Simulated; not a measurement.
Reaction (hydrogenolysis of the Si–O bond): `O[SiH]1[CH2][GeH2]1` + H₂ → `[CH2]1[SiH2][GeH2]1` + H₂O

Program: an electronic-structure code. Geometries: PBE0-D4/def2-TZVP. ΔE: electronic, gas phase. CCSD(T)/CBS adds triple-zeta CCSD(T) − MP2 to the extrapolated MP2 energy (def2 sets, frozen cores). This one scheme is used for every species. For Ge outer-core shells are correlated without core-valence functions, which leaves a few kJ/mol of doubt a bond. Scalar relativity is left out up to krypton. One conformer a species, not always the lowest.

```json
{"species": "`O[SiH]1[CH2][GeH2]1`", "CCSD/def2-TZVPP energy (Eh)": "-2481.40715"}
{"species": "H₂", "CCSD/def2-TZVPP energy (Eh)": "-1.17233"}
{"species": "`[CH2]1[SiH2][GeH2]1`", "CCSD/def2-TZVPP energy (Eh)": "-2406.22803"}
{"species": "H₂O", "CCSD/def2-TZVPP energy (Eh)": "-76.32939"}
```

Question: Work out ΔE.

Answer: ΔE = (-2406.22803) + (-76.32939) − (-2481.40715) − (-1.17233) = 0.02206 Eh = +13.8 kcal/mol. CCSD(T)/CBS gives +14.5 kcal/mol.

Largest T1 diagnostic among the species: 0.012.

At CCSD(T), def2-SVP lies −3.6 kcal/mol from the extrapolated value and def2-TZVPP −0.1 kcal/mol. In def2-TZVPP, CCSD(T) changes the Hartree–Fock value by +1.0 kcal/mol (the triples alone add +0.6 kcal/mol) and MP2 changes it by +2.6 kcal/mol. From r2SCAN to r2SCAN0 (25 % exact exchange), in def2-TZVPP and without D4, ΔE moves by −1.1 kcal/mol.

Wall times of runs on species here (2 to 10 atoms): PBE0-D4/def2-TZVPP single point (4 runs), 0.05 to 3.6 s each; CCSD(T)/def2-SVP single point (4 runs), 0.1 to 6 s each; CCSD(T)/def2-TZVPP single point (4 runs), 0.1 s to 2.3 min each; PBE0-D4/def2-TZVP vibrational analysis (4 runs), 0.15 s to 2.2 min each. They ran on 2 to 4 threads of Arm Neoverse V1 (where recorded). Some hosts were shared, and the program was a development build.
